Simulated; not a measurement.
Program: an electronic-structure code. Geometries: PBE0-D4/def2-TZVP. ΔE: electronic, gas phase. CBS: MP2 limit from def2 TZ/QZ plus the TZ coupled-cluster correction, frozen cores. DFT in def2-TZVPP. B3LYP here is the variant with VWN-RPA as its local correlation; programs differ in this. For Se outer-core shells are correlated without core-valence functions, which leaves a few kJ/mol of doubt a bond. Scalar relativity is left out up to krypton. Each species was taken in one conformer, which may not be the lowest.

`NC([SiH3])[SeH]` + `OPO` → `OP(O)[SeH]` + `NC[SiH3]`  (ligand exchange at the Se–C bond)

CCSD(T)/CBS gives -69.3 kJ/mol.

Another level gave -75.5 kJ/mol. Which?
A. PBE/def2-TZVPP
B. CCSD(T)/def2-TZVPP
C. B3LYP-D4/def2-TZVPP
D. HF/def2-TZVPP

C. B3LYP-D4 -75.5, PBE -80.8, HF/def2-TZVPP -71.2, CCSD(T)/def2-TZVPP -63.1 kJ/mol.

Largest T1 diagnostic among the species: 0.013.

In def2-TZVPP, CCSD(T) changes the Hartree–Fock value by +8.1 kJ/mol (the triples alone add −0.1 kJ/mol) and MP2 changes it by +7.0 kJ/mol. The D4 term adds +3.1 kJ/mol with B3LYP and +1.7 kJ/mol with PBE0; it sums over pairs of atoms, weighted by their polarisabilities, and B3LYP, whose exchange is more repulsive, gets the larger term.

CCSD(T)/CBS has its own doubt, a few kJ/mol and more with outer-core shells, so smaller differences from it don't rank the levels.

Wall times of runs on species here (6 to 11 atoms): PBE0-D4/def2-TZVPP single point (4 runs), 1.1 to 3.6 s each on 2 to 4 threads; PBE0-D4/def2-TZVP vibrational analysis (3 runs), 31 to 81 s each on 2 threads. They ran on various AMD EPYC, Arm Neoverse and Intel Xeon processors. The hosts were shared, and the program was a development build.
